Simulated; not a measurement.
Reaction (redistribution): `[CH3][W]([F])(=[S])=[S]` + `[OH][Al]([F])[SeH]` → `[F][W]([F])(=[S])=[S]` + `[CH3][Al]([OH])[SeH]`

Program: an electronic-structure code. Geometries: PBE0-D4/def2-TZVP. ΔE: electronic, gas phase. CCSD(T)/CBS is the MP2 limit (def2-TZVPP, def2-QZVPP) plus CCSD(T) − MP2 in def2-TZVPP, frozen cores. DFT in def2-TZVPP. HSE06 is defined as in plane-wave codes. Elements past krypton have def2 core potentials. For Se, W outer-core shells are correlated without core-valence functions, which leaves a few kJ/mol of doubt a bond. Scalar relativity is left out up to krypton. One conformer a species, not always the lowest.

`[CH3][W]([F])(=[S])=[S]`:

Z-matrix (Å, degrees):
```
C
W 1 2.089
H 1 1.091 2 112.4
H 1 1.095 2 108.3 3 -120.2
H 1 1.095 2 108.4 3 120.3
F 2 1.849 1 109.6 3 179.6
S 2 2.115 1 104.2 3 -58.0
S 2 2.115 1 104.2 3 57.3
```

`[OH][Al]([F])[SeH]`:

Z-matrix (Å, degrees):
```
Al
F 1 1.641
Se 1 2.301 2 118.9
O 1 1.680 2 117.9 3 -180.0
H 3 1.469 1 90.3 2 0.1
H 4 0.955 1 125.2 2 -179.9
```

`[F][W]([F])(=[S])=[S]`:

Cartesian coordinates in Å:
```
F -0.643 1.691 0.559
W 0.051 0.073 0.018
F 1.889 0.077 -0.111
S -0.532 -1.415 1.398
S -0.765 -0.425 -1.864
```

`[CH3][Al]([OH])[SeH]`:

Cartesian coordinates in Å:
```
C 1.574 -0.195 0.416
Al -0.276 0.018 -0.115
O -0.684 -0.052 -1.758
Se -1.917 0.382 1.498
H 2.042 0.781 0.580
H 1.664 -0.756 1.350
H 2.147 -0.712 -0.357
H -1.567 0.055 -2.106
H -2.983 0.480 0.492
```

| level | ΔE (kJ/mol) |
| --- | --- |
| HSE06-D4 | 52.1 |
| B2PLYP | 57.1 |

(1) What does CCSD(T)/CBS give? (Best estimate.)

Largest T1 diagnostic among the species: 0.022, so the coupled-cluster value is less sure than usual.

Answers

(1) Computed: +69.5 kJ/mol. The listed levels differ from it by -17.4, -12.4 kJ/mol.

From BLYP to BHLYP (50 % exact exchange), in def2-TZVPP and without D4, ΔE moves by +20.2 kJ/mol. The D4 term adds +3.5 kJ/mol with B3LYP and +1.8 kJ/mol with PBE0; it sums over pairs of atoms, weighted by their polarisabilities, and B3LYP, whose exchange is more repulsive, gets the larger term. Leaving LDA and LC-ωPBE aside and taking each functional with its dispersion term where it has one, the values, not all of them listed here, spread over 23.0 kJ/mol, from PBE-D4 to BHLYP-D4. LDA lies +3.5 kJ/mol from PBE without D4.

B3LYP here is the variant with VWN-RPA as its local correlation; programs differ in this.

CCSD(T)/CBS has its own doubt, a few kJ/mol and more with outer-core shells, so smaller differences from it don't rank the levels.

Wall-clock times of runs on species here (5 to 9 atoms): PBE-D4/def2-TZVPP single point (4 runs), 2.3 to 4.5 s each; LC-wPBE/def2-TZVPP single point (4 runs), 2.3 to 4.9 s each; BHLYP-D4/def2-TZVPP single point (4 runs), 2.9 to 5.5 s each; MP2/def2-QZVPP single point (4 runs), 12 to 29 s each; PBE0-D4/def2-TZVP vibrational analysis (4 runs), 68 s to 2.8 min each; CCSD(T)/def2-TZVPP single point (4 runs), 2 to 3.5 min each. They ran on 2 to 4 threads of various Arm Neoverse processors (where recorded). Some hosts were shared, so the times are rough. The program was a development build.
